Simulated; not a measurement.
Species: Al15As15H36 rod of 6 cages (charge 0, multiplicity 1).

Computed with PBE-D3(BJ)/def2-SVP. No frequencies were computed at this level.

Input:
```yaml
crystal:
  periodic: [false, false, false]
  atoms:
    - { symbol: Al, position_ang: [-0.7072, 2.1228, -0.7058] }
    - { symbol: As, position_ang: [-2.1222, 0.7078, 0.7092] }
    - { symbol: As, position_ang: [0.7078, 0.7078, -2.1208] }
    - { symbol: As, position_ang: [0.7078, 3.5378, 0.7092] }
    - { symbol: Al, position_ang: [-3.5372, -0.7072, -0.7058] }
    - { symbol: Al, position_ang: [-0.7072, -0.7072, -3.5358] }
    - { symbol: Al, position_ang: [-0.7072, -0.7072, 2.1242] }
    - { symbol: Al, position_ang: [2.1228, -0.7072, -0.7058] }
    - { symbol: Al, position_ang: [2.1228, 2.1228, -3.5358] }
    - { symbol: Al, position_ang: [2.1228, 2.1228, 2.1242] }
    - { symbol: Al, position_ang: [2.1228, 4.9528, -0.7058] }
    - { symbol: As, position_ang: [-2.1222, -2.1222, -2.1208] }
    - { symbol: As, position_ang: [0.7078, -2.1222, 0.7092] }
    - { symbol: As, position_ang: [0.7078, 0.7078, 3.5392] }
    - { symbol: As, position_ang: [3.5378, 0.7078, 0.7092] }
    - { symbol: As, position_ang: [3.5378, 3.5378, -2.1208] }
    - { symbol: Al, position_ang: [-0.7072, -3.5372, -0.7058] }
    - { symbol: Al, position_ang: [4.9528, 2.1228, -0.7058] }
    - { symbol: As, position_ang: [-4.9522, -2.1222, 0.7092] }
    - { symbol: As, position_ang: [-2.1222, -2.1222, 3.5392] }
    - { symbol: As, position_ang: [3.5378, 3.5378, 3.5392] }
    - { symbol: As, position_ang: [3.5378, 6.3678, 0.7092] }
    - { symbol: Al, position_ang: [-3.5372, -3.5372, -3.5358] }
    - { symbol: Al, position_ang: [-3.5372, -3.5372, 2.1242] }
    - { symbol: Al, position_ang: [4.9528, 4.9528, 2.1242] }
    - { symbol: As, position_ang: [-2.1222, -4.9522, 0.7092] }
    - { symbol: As, position_ang: [6.3678, 3.5378, 0.7092] }
    - { symbol: Al, position_ang: [-6.3672, -3.5372, -0.7058] }
    - { symbol: As, position_ang: [-4.9522, -4.9522, -2.1208] }
    - { symbol: Al, position_ang: [-3.5372, -6.3672, -0.7058] }
    - { symbol: H, position_ang: [-1.6078, 3.0235, -1.6064] }
    - { symbol: H, position_ang: [-3.0113, 1.597, 1.5984] }
    - { symbol: H, position_ang: [-0.1813, 4.427, 1.5984] }
    - { symbol: H, position_ang: [-4.4378, 0.1935, -1.6064] }
    - { symbol: H, position_ang: [0.1935, -1.6078, -4.4364] }
    - { symbol: H, position_ang: [-1.6078, 0.1935, -4.4364] }
    - { symbol: H, position_ang: [3.0235, -1.6078, -1.6064] }
    - { symbol: H, position_ang: [3.0235, 1.2222, -4.4364] }
    - { symbol: H, position_ang: [1.2222, 3.0235, -4.4364] }
    - { symbol: H, position_ang: [1.2222, 5.8535, -1.6064] }
    - { symbol: H, position_ang: [1.597, -3.0113, 1.5984] }
    - { symbol: H, position_ang: [-0.1813, 1.597, 4.4284] }
    - { symbol: H, position_ang: [1.597, -0.1813, 4.4284] }
    - { symbol: H, position_ang: [4.427, -0.1813, 1.5984] }
    - { symbol: H, position_ang: [4.427, 4.427, -3.0099] }
    - { symbol: H, position_ang: [0.1935, -4.4378, -1.6064] }
    - { symbol: H, position_ang: [5.8535, 1.2222, -1.6064] }
    - { symbol: H, position_ang: [-5.8413, -1.233, 1.5984] }
    - { symbol: H, position_ang: [-3.0113, -1.233, 4.4284] }
    - { symbol: H, position_ang: [-1.233, -3.0113, 4.4284] }
    - { symbol: H, position_ang: [2.6487, 4.427, 4.4284] }
    - { symbol: H, position_ang: [4.427, 2.6487, 4.4284] }
    - { symbol: H, position_ang: [2.6487, 7.257, 1.5984] }
    - { symbol: H, position_ang: [4.427, 7.257, -0.1799] }
    - { symbol: H, position_ang: [-2.6365, -4.4378, -4.4364] }
    - { symbol: H, position_ang: [-4.4378, -2.6365, -4.4364] }
    - { symbol: H, position_ang: [-4.4378, -4.4378, 3.0249] }
    - { symbol: H, position_ang: [5.8535, 5.8535, 3.0249] }
    - { symbol: H, position_ang: [-1.233, -5.8413, 1.5984] }
    - { symbol: H, position_ang: [7.257, 2.6487, 1.5984] }
    - { symbol: H, position_ang: [7.257, 4.427, -0.1799] }
    - { symbol: H, position_ang: [-7.2678, -2.6365, -1.6064] }
    - { symbol: H, position_ang: [-7.2678, -4.4378, 0.1949] }
    - { symbol: H, position_ang: [-5.8413, -5.8413, -3.0099] }
    - { symbol: H, position_ang: [-2.6365, -7.2678, -1.6064] }
    - { symbol: H, position_ang: [-4.4378, -7.2678, 0.1949] }
basis:
  gaussian: { orbitals: def2-svp }
hamiltonian:
  xc: pbe
  dispersion: d3bj
relax:
  max_steps: 150
  f_tol: 0.02
scf:
  lower_state_search: "off"
```

Output:

```
Functional definition: PBE
these checks for a lower state are left out or cut short: stability, starts, cluster_reference, orbital_swaps, neighbouring_geometries, increment
10428 factors; their error is unknown
mean field evaluation 1: about -1011826.1590 eV, gradient 7.1e1 eV
mean field evaluation 2: about -1010143.4361 eV, gradient 5.5e2 eV
mean field evaluation 4: about -1011678.1879 eV, gradient 1.4e2 eV
mean field evaluation 8: about -1011842.8815 eV, gradient 1.8e0 eV
mean field evaluation 16: about -1011842.8474 eV, gradient 2.8e-2 eV
mean field evaluation 32: about -1011842.1026 eV, gradient 1.2e-5 eV
mean field -1011842.10263676 eV, -37184.5114206905 hartree, gradient 2.7e-6 eV, S^2 0.000000; 0 other end points of the search recorded, 0 dependent functions left out
reference -1011842.10276371 eV, -37184.5114253558 hartree; 363, 363 occupied and 567, 567 virtual orbitals, 10428 factors
relax step   1: F+E_penalty+E_count = -1011847.11066438 eV  Δ(F+E_penalty+E_count) = +0.000e0 eV  max|allowed force component| = 1.345e0 eV/Å  Δτ_max = 0.0000 Å  (30 SCF iters, accepted)
these checks for a lower state are left out or cut short: stability, starts, cluster_reference, orbital_swaps, neighbouring_geometries, increment
10428 factors; their error is unknown
mean field -1011844.65245662 eV, -37184.6051248421 hartree, gradient 1.3e-6 eV, S^2 0.000000; 0 other end points of the search recorded, 0 dependent functions left out
reference -1011844.65258573 eV, -37184.6051295869 hartree; 363, 363 occupied and 567, 567 virtual orbitals, 10428 factors
relax step   2: F+E_penalty+E_count = -1011849.61714237 eV  Δ(F+E_penalty+E_count) = -2.506e0 eV  max|allowed force component| = 3.845e-1 eV/Å  Δτ_max = 0.1950 Å  (28 SCF iters, accepted)
these checks for a lower state are left out or cut short: stability, starts, cluster_reference, orbital_swaps, neighbouring_geometries, increment
10428 factors; their error is unknown
mean field -1011845.08256580 eV, -37184.6209310628 hartree, gradient 4.9e-6 eV, S^2 0.000000; 0 other end points of the search recorded, 0 dependent functions left out
reference -1011845.08269619 eV, -37184.6209358544 hartree; 363, 363 occupied and 567, 567 virtual orbitals, 10428 factors
relax step   3: F+E_penalty+E_count = -1011849.98285300 eV  Δ(F+E_penalty+E_count) = -3.657e-1 eV  max|allowed force component| = 1.080e-1 eV/Å  Δτ_max = 0.1928 Å  (21 SCF iters, accepted)
these checks for a lower state are left out or cut short: stability, starts, cluster_reference, orbital_swaps, neighbouring_geometries, increment
10428 factors; their error is unknown
mean field -1011845.13155763 eV, -37184.6227314792 hartree, gradient 1.3e-6 eV, S^2 0.000000; 0 other end points of the search recorded, 0 dependent functions left out
reference -1011845.13168820 eV, -37184.6227362778 hartree; 363, 363 occupied and 567, 567 virtual orbitals, 10428 factors
relax step   4: F+E_penalty+E_count = -1011850.01106888 eV  Δ(F+E_penalty+E_count) = -2.822e-2 eV  max|allowed force component| = 3.864e-2 eV/Å  Δτ_max = 0.0724 Å  (23 SCF iters, accepted)
these checks for a lower state are left out or cut short: stability, starts, cluster_reference, orbital_swaps, neighbouring_geometries, increment
10428 factors; their error is unknown
mean field evaluation 64: about -1011845.1457 eV, gradient 1.3e-4 eV
mean field -1011845.14572548 eV, -37184.6232521383 hartree, gradient 1.2e-6 eV, S^2 0.000000; 0 other end points of the search recorded, 0 dependent functions left out
reference -1011845.14585626 eV, -37184.6232569444 hartree; 363, 363 occupied and 567, 567 virtual orbitals, 10428 factors
relax step   5: F+E_penalty+E_count = -1011850.02191666 eV  Δ(F+E_penalty+E_count) = -1.085e-2 eV  max|allowed force component| = 3.502e-2 eV/Å  Δτ_max = 0.0610 Å  (22 SCF iters, accepted)
these checks for a lower state are left out or cut short: stability, starts, cluster_reference, orbital_swaps, neighbouring_geometries, increment
10428 factors; their error is unknown
mean field -1011845.13988926 eV, -37184.6230376611 hartree, gradient 1.6e-6 eV, S^2 0.000000; 0 other end points of the search recorded, 0 dependent functions left out
reference -1011845.14002012 eV, -37184.6230424702 hartree; 363, 363 occupied and 567, 567 virtual orbitals, 10428 factors
relax step   6: F+E_penalty+E_count = -1011850.02405099 eV  Δ(F+E_penalty+E_count) = -2.134e-3 eV  max|allowed force component| = 5.553e-2 eV/Å  Δτ_max = 0.0718 Å  (21 SCF iters, accepted)
these checks for a lower state are left out or cut short: stability, starts, cluster_reference, orbital_swaps, neighbouring_geometries, increment
10428 factors; their error is unknown
mean field -1011845.14584370 eV, -37184.6232564828 hartree, gradient 1.2e-6 eV, S^2 0.000000; 0 other end points of the search recorded, 0 dependent functions left out
reference -1011845.14597458 eV, -37184.6232612925 hartree; 363, 363 occupied and 567, 567 virtual orbitals, 10428 factors
relax step   7: F+E_penalty+E_count = -1011850.02972387 eV  Δ(F+E_penalty+E_count) = -5.673e-3 eV  max|allowed force component| = 1.491e-2 eV/Å  Δτ_max = 0.0257 Å  (23 SCF iters, accepted)
Total energy: -1011850.02985475 eV, -37184.8027405782 hartree
Atom 0 at    -0.806817     2.146719    -0.867425 Å, force    -0.001427     0.004341    -0.000794 eV/Å
Atom 1 at    -2.162302     0.665965     0.595968 Å, force    -0.000956     0.011233    -0.003541 eV/Å
Atom 2 at     0.759974     0.759974    -2.103774 Å, force     0.005081     0.005081     0.002538 eV/Å
Atom 3 at     0.738888     3.562114     0.628150 Å, force     0.001683     0.009400    -0.008347 eV/Å
Atom 4 at    -3.730183    -0.795725    -0.822435 Å, force    -0.001782     0.002343     0.000049 eV/Å
Atom 5 at    -0.734999    -0.734999    -3.606457 Å, force    -0.001082    -0.001082    -0.004466 eV/Å
Atom 6 at    -0.788562    -0.788562     1.970704 Å, force    -0.014908    -0.014908     0.002734 eV/Å
Atom 7 at     2.146719    -0.806817    -0.867425 Å, force     0.004341    -0.001427    -0.000794 eV/Å
Atom 8 at     2.076474     2.076474    -3.753122 Å, force    -0.011162    -0.011162    -0.002537 eV/Å
Atom 9 at     2.164277     2.164277     2.020027 Å, force    -0.008283    -0.008283     0.010905 eV/Å
Atom 10 at     2.089617     5.048488    -0.834115 Å, force    -0.004751    -0.005562    -0.008170 eV/Å
Atom 11 at    -2.134308    -2.134308    -2.088963 Å, force    -0.006594    -0.006594     0.003653 eV/Å
Atom 12 at     0.665965    -2.162302     0.595968 Å, force     0.011233    -0.000956    -0.003541 eV/Å
Atom 13 at     0.698003     0.698003     3.390905 Å, force     0.003716     0.003716     0.000458 eV/Å
Atom 14 at     3.562114     0.738888     0.628150 Å, force     0.009400     0.001683    -0.008347 eV/Å
Atom 15 at     3.508051     3.508051    -2.120218 Å, force     0.011505     0.011505     0.014252 eV/Å
Atom 16 at    -0.795725    -3.730183    -0.822435 Å, force     0.002343    -0.001782     0.000049 eV/Å
Atom 17 at     5.048488     2.089617    -0.834115 Å, force    -0.005562    -0.004751    -0.008170 eV/Å
Atom 18 at    -5.032596    -2.278057     0.675145 Å, force     0.002926    -0.003755     0.000645 eV/Å
Atom 19 at    -2.210024    -2.210024     3.401068 Å, force     0.000157     0.000157    -0.001693 eV/Å
Atom 20 at     3.611732     3.611732     3.481394 Å, force    -0.002805    -0.002805    -0.001040 eV/Å
Atom 21 at     3.618014     6.313579     0.776122 Å, force     0.000665     0.002565     0.004704 eV/Å
Atom 22 at    -3.572515    -3.572515    -3.639685 Å, force     0.002036     0.002036     0.002923 eV/Å
Atom 23 at    -3.803675    -3.803675     2.153296 Å, force    -0.002336    -0.002336     0.000784 eV/Å
Atom 24 at     5.201828     5.201828     2.351022 Å, force    -0.004005    -0.004005    -0.000318 eV/Å
Atom 25 at    -2.278057    -5.032596     0.675145 Å, force    -0.003755     0.002926     0.000645 eV/Å
Atom 26 at     6.313579     3.618014     0.776122 Å, force     0.002565     0.000665     0.004704 eV/Å
Atom 27 at    -6.675455    -3.690709    -0.704223 Å, force     0.002238    -0.003922     0.000696 eV/Å
Atom 28 at    -4.917664    -4.917664    -1.991386 Å, force     0.001463     0.001463    -0.004927 eV/Å
Atom 29 at    -3.690709    -6.675455    -0.704223 Å, force    -0.003922     0.002238     0.000696 eV/Å
Atom 30 at    -1.662319     3.256603    -1.630249 Å, force    -0.000868    -0.001059    -0.004463 eV/Å
Atom 31 at    -2.898436     1.554939     1.602786 Å, force     0.003713    -0.002531    -0.001420 eV/Å
Atom 32 at     0.014403     4.477347     1.620095 Å, force     0.000111    -0.003285    -0.000614 eV/Å
Atom 33 at    -4.632701     0.278154    -1.586363 Å, force    -0.000695    -0.000655    -0.003186 eV/Å
Atom 34 at     0.353502    -1.647425    -4.355071 Å, force    -0.000147    -0.002343    -0.000423 eV/Å
Atom 35 at    -1.647425     0.353502    -4.355071 Å, force    -0.002343    -0.000147    -0.000423 eV/Å
Atom 36 at     3.256603    -1.662319    -1.630249 Å, force    -0.001059    -0.000868    -0.004463 eV/Å
Atom 37 at     3.191272     1.180083    -4.473204 Å, force     0.001401    -0.000004    -0.000453 eV/Å
Atom 38 at     1.180083     3.191272    -4.473204 Å, force    -0.000004     0.001401    -0.000453 eV/Å
Atom 39 at     1.278731     6.184062    -1.602525 Å, force    -0.001112    -0.000867     0.000101 eV/Å
Atom 40 at     1.554939    -2.898436     1.602786 Å, force    -0.002531     0.003713    -0.001420 eV/Å
Atom 41 at    -0.063178     1.568745     4.386204 Å, force     0.002922     0.001590    -0.003701 eV/Å
Atom 42 at     1.568745    -0.063178     4.386204 Å, force     0.001590     0.002922    -0.003701 eV/Å
Atom 43 at     4.477347     0.014403     1.620095 Å, force    -0.003285     0.000111    -0.000614 eV/Å
Atom 44 at     4.450148     4.450148    -2.876005 Å, force     0.000169     0.000169     0.001097 eV/Å
Atom 45 at     0.278154    -4.632701    -1.586363 Å, force    -0.000655    -0.000695    -0.003186 eV/Å
Atom 46 at     6.184062     1.278731    -1.602525 Å, force    -0.000867    -0.001112     0.000101 eV/Å
Atom 47 at    -5.829701    -1.374171     1.616113 Å, force     0.000156    -0.001243     0.000436 eV/Å
Atom 48 at    -2.888920    -1.266975     4.393454 Å, force     0.002292     0.007592    -0.000522 eV/Å
Atom 49 at    -1.266975    -2.888920     4.393454 Å, force     0.007592     0.002292    -0.000522 eV/Å
Atom 50 at     2.770036     4.397193     4.480446 Å, force    -0.001387     0.001415     0.000319 eV/Å
Atom 51 at     4.397193     2.770036     4.480446 Å, force     0.001415    -0.001387     0.000319 eV/Å
Atom 52 at     2.841727     7.336717     1.600692 Å, force     0.005304    -0.004504     0.007429 eV/Å
Atom 53 at     4.484463     7.308143     0.009223 Å, force     0.002655     0.000009    -0.001563 eV/Å
Atom 54 at    -2.552224    -4.539680    -4.417879 Å, force     0.003856    -0.001384    -0.002230 eV/Å
Atom 55 at    -4.539680    -2.552224    -4.417879 Å, force    -0.001384     0.003856    -0.002230 eV/Å
Atom 56 at    -4.566572    -4.566572     3.330374 Å, force    -0.001705    -0.001705    -0.001056 eV/Å
Atom 57 at     6.092207     6.092207     3.324325 Å, force    -0.001260    -0.001260     0.005578 eV/Å
Atom 58 at    -1.374171    -5.829701     1.616113 Å, force    -0.001243     0.000156     0.000436 eV/Å
Atom 59 at     7.336717     2.841727     1.600692 Å, force    -0.004504     0.005304     0.007429 eV/Å
Atom 60 at     7.308143     4.484463     0.009223 Å, force     0.000009     0.002655    -0.001563 eV/Å
Atom 61 at    -7.482456    -2.648220    -1.621092 Å, force    -0.004339     0.005807     0.005209 eV/Å
Atom 62 at    -7.427619    -4.627077     0.365028 Å, force     0.001302    -0.001857     0.002068 eV/Å
Atom 63 at    -5.782334    -5.782334    -2.914191 Å, force     0.002931     0.002931     0.006653 eV/Å
Atom 64 at    -2.648220    -7.482456    -1.621092 Å, force     0.005807    -0.004339     0.005209 eV/Å
Atom 65 at    -4.627077    -7.427619     0.365028 Å, force    -0.001857     0.001302     0.002068 eV/Å
Dipole moment:     4.459481     4.459481     4.401084 e Å
Checks for a lower state left out: stability, starts, cluster_reference, orbital_swaps, neighbouring_geometries, increment
```

Cost: around 40 core-minutes (rough).
